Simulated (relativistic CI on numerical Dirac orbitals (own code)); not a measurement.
## Rg IV: q coefficients and field-shift factors

Calculated at this level of theory: Dirac-Coulomb-Breit CI, separate exchange-only KLI orbitals for each configuration, valence Slater integrals scaled by 0.85, P86 correlation energy added to each configuration, derivatives by finite differences, QED left out (own radial code, finite nucleus).

CI space (outside the closed core [Rn] 5f14): 6d6 7s2, 6d7 7s, 6d8, 6d7 7p, 6d6 7s 7p, 6d7 7d, 6d7 8s, 6d6 7s 8s. Levels of other configurations are missing.

With x = (α/α₀)² − 1 an excitation energy changes as ω = ω₀ + qx; K = 2q/ω₀ is the relative enhancement. Terms are leading LS components, so labels can repeat. The field-shift factor is F = δν/δ⟨r²⟩ for the transition from the lowest level.

Lowest level 6d8 3P_2.

| Level | ω₀ (cm⁻¹) | q (cm⁻¹) | F (GHz/fm²) |
| --- | --- | --- | --- |
| 6d7 7s 5F_5 | 1126.9 | -52330 | 363 |
| 6d8 3F_4 | 3236.3 | 85040 | -578 |
| 6d7 7s 5F_4 | 11395.4 | -39950 | 306 |
| 6d7 7s 3P_1 | 14105.9 | -25150 | 224 |
| 6d8 1D_2 | 14954.0 | 9934 | -29.1 |
| 6d8 3P_0 | 15406.2 | 30420 | -158 |
| 6d7 7s 3D_3 | 15528.7 | -42210 | 325 |
| 6d8 3F_3 | 22447.9 | 82150 | -425 |
| 6d7 7s 5P_2 | 22990.4 | -26550 | 251 |
| 6d7 7s 5F_4 | 23721.1 | -83310 | 636 |
| 6d6 7s2 5D_4 | 25505.4 | -104100 | 792 |
| 6d7 7s 5F_1 | 25769.3 | -9653 | 204 |
| 6d7 7s 5F_3 | 26171.0 | -38130 | 411 |
| 6d7 7s 5F_2 | 28698.7 | -88420 | 803 |
| 6d8 3P_2 | 30435.9 | -1531 | -22.7 |
| 6d7 7s 3G_5 | 31212.1 | -40380 | 406 |
| 6d8 1G_4 | 34091.7 | 26090 | -56.4 |
| 6d8 3F_2 | 34194.7 | -21600 | 323 |
| 6d7 7s 3F_3 | 34259.1 | -56230 | 516 |
| 6d7 7s 3P_1 | 35165.2 | -46630 | 440 |
| 6d7 7s 3H_6 | 37509.2 | -47830 | 462 |
| 6d7 7s 3F_4 | 38812.5 | -30290 | 341 |
| 6d7 7s 5P_1 | 39421.4 | -12770 | 257 |

For a near-neutral ion this model can misplace configurations by up to about 10,000 cm⁻¹ (more where the count of f electrons changes) and terms by 10 to 25 % of their spread. Rates follow the energies as ν³ (E1, M1) or ν⁵ (E2), so they and the lifetimes can be off by large factors. The fine structure of a lone outer electron comes out too small, for d and f at times inverted, and misplaced configurations move strength between like terms.

Task: Which transition from the lowest level has the largest |K|?

Result: 6d7 7s 5F_5 at 1126.9 cm⁻¹, K = -92.9.
